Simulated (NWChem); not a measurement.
```tsv
	SMILES	formula	geometry optimised at
A	CN[SiH2][SiH3]	CH9NSi2	PBE-D3(BJ)/def2-SVP
B	C(C=C)C=C	C5H8	PBE0/def2-SVP
C	CC[SiH](F)Cl	C2H6ClFSi	PBE-D3(BJ)/def2-SVP
D	O=C=[N][AlH2]	CH2AlNO	PBE-D3(BJ)/def2-SVP
```

### Question
Rank by dipole moment, lowest first, as NWChem gives it at TPSS/6-31G*. Flexible species stand in one conformer each, which need not be the lowest.

### Answer
B (0.29 D), A (1.53 D), D (1.84 D), C (2.40 D)
